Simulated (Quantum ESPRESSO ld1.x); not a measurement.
Species: Fr38+. Configuration: [Kr] 4d10 4f3.

Calculated with ld1.x of Quantum ESPRESSO 7.5: non-relativistic Kohn-Sham, LDA (Slater exchange, VWN5 correlation), spin-unpolarised, spherical densities, point nucleus; relativity is left out, which matters for an element this heavy.

Energy parts (Ry):
part                       energy
total                 -43290.0806
kinetic                43280.8329
electron-nucleus      -97110.4518
Hartree                11191.7138
exchange-correlation    -652.1755

Orbitals (lengths in bohr, moments of r in powers of bohr):
orbital  occ.  eigenvalue (Ry)       <r^4>
1s          2       -6677.4740   4.115e-07
2s          2       -1234.6309  0.00006504
2p          6       -1195.9371  0.00004044
3s          2        -385.3624    0.002065
3p          6        -366.9246    0.001797
3d         10        -332.5196    0.001157
4s          2        -163.4681     0.03269
4p          6        -155.0934     0.03264
4d         10        -139.7996     0.03121
4f          3        -119.9612     0.02447
5s          0         -89.6587      0.2950
5p          0         -85.7189      0.3105

The highest occupied level is 4f at -1632.2 eV. For comparison, the ionisation energy in NIST's Atomic Spectra Database is 1670 eV (theoretical). In exact Kohn-Sham theory the highest level is minus the ionisation energy, but local and semilocal functionals leave it too shallow, through self-interaction and a potential that decays too fast; potentials with the right tail come closer. Virial ratio -V/T = 2.00021. The density falls to 0.001 e/bohr^3 at r = 1.03 bohr.

Beside tabulated values, note that spin-unpolarised runs miss the spin-polarisation part of the exchange energy of open shells.

Run time: the calculation behind this took 0.88 s on one thread (processor not recorded).
